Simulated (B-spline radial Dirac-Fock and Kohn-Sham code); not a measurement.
# Satellites and hypersatellites of the K lines of Lr⁴⁺

System: the Lr⁴⁺ ion in the configuration [Rn] 5f13.

These are calculated numbers from a radial atomic solver; the model is Dirac-Fock energy differences between relaxed states, corrected for Breit and QED terms. Each two-hole energy is an average over J within one jj subconfiguration, not an observable level; in light atoms, where LS coupling holds, the j-resolved values are not observed lines, and for a K spectator the Kα1 hypersatellite is nearly forbidden. Correlation energy is missing from these numbers.

Lines without a spectator: Kα2 (K-L2) 123854.0 eV, Kα1 (K-L3) 130598.9 eV, Kβ3 (K-M2) 145474.9 eV, Kβ1 (K-M3) 147086.1 eV. Shifts in eV with one spectator hole (a dash: not computed, or left out as unreliable):

| spectator hole | Kα2 | Kα1 | Kβ3 | Kβ1 |
| --- | --- | --- | --- | --- |
| K (1s) | +1739.2 | +2029.8 | +2304.7 | +2375.5 |
| L2 (2p1/2) | +265.0 | +408.4 | – | +657.7 |
| L3 (2p3/2) | +117.8 | +159.2 | +348.5 | – |
| M2 (3p1/2) | – | +73.6 | +114.9 | +139.4 |
| M3 (3p3/2) | +21.49 | – | +68.6 | +75.0 |
| M4 (3d3/2) | +5.23 | +4.53 | – | – |
| M5 (3d5/2) | -1.28 | +5.72 | – | – |

Run: 39 s of CPU time on 1 thread of AMD EPYC 9R45 96-Core Processor (shared host), peak memory 0.67 GiB.
